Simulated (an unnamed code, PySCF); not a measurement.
Molecule: CF₂, net charge 0, triplet state. This is an excited triplet: at this geometry the singlet lies 2.05 eV lower at RI-MP2/CBS(aug-cc-pVTZ,aug-cc-pVQZ)+[CCSD(T)-MP2]/aug-cc-pVTZ. SMILES: F[C]F
Structure (B3LYP-D3(BJ)/def2-TZVP (unnamed code) minimum search):
```xyz
3

F     -1.1297    -0.2200     0.0141
C     -0.0234     0.4961     0.0204
F      1.1453    -0.1107    -0.0277
```
Charge 0, spin multiplicity 3.

Property: vertical singlet-triplet gap (E(singlet) - E(triplet); the singlet is one closed-shell determinant, which may describe it poorly; each state is the SCF solution reached for its spin; for the singlet the Hartree-Fock reference is unstable and T1 is 0.018), in kcal/mol. Correlated levels leave the core frozen unless marked. UHF or UKS for open shells. Spin-orbit coupling is left out. Non-relativistic. Basis-set limits of correlation are two-point, X^-3; Hartree-Fock from the larger set. The bracket is a focal-point correction in the basis named.

```tsv
level	program	vertical singlet-triplet gap (kcal/mol)
r2SCAN/def2-TZVPD	unnamed code	(withheld)
B3LYP/def2-TZVPD	unnamed code	(withheld)
PBE0/def2-TZVPD	unnamed code	(withheld)
BHLYP/def2-TZVPD	unnamed code	-37.9
M06-2X/def2-TZVPD	PySCF	(withheld)
wB97M-V/def2-TZVPD	unnamed code	-49.1
wB97X-V/def2-TZVPD	unnamed code	-45.4
B2PLYP/def2-TZVPD	unnamed code	-43.3
SCS-MP2/aug-cc-pVDZ	unnamed code	-44.1
SCS-MP2/aug-cc-pVTZ	unnamed code	-47.4
CCSD/aug-cc-pVDZ	unnamed code	-42.3
CCSD/aug-cc-pVTZ	unnamed code	-43.4
RI-MP2/CBS(aug-cc-pVTZ,aug-cc-pVQZ)+[CCSD(T)-MP2]/aug-cc-pVTZ	unnamed code	-47.3
```

Problem. Complete the blanks.

Solution. 
- r2SCAN/def2-TZVPD, vertical singlet-triplet gap (kcal/mol): -34.4
- B3LYP/def2-TZVPD, vertical singlet-triplet gap (kcal/mol): -42.2
- PBE0/def2-TZVPD, vertical singlet-triplet gap (kcal/mol): -37.7
- M06-2X/def2-TZVPD, vertical singlet-triplet gap (kcal/mol): -41.0
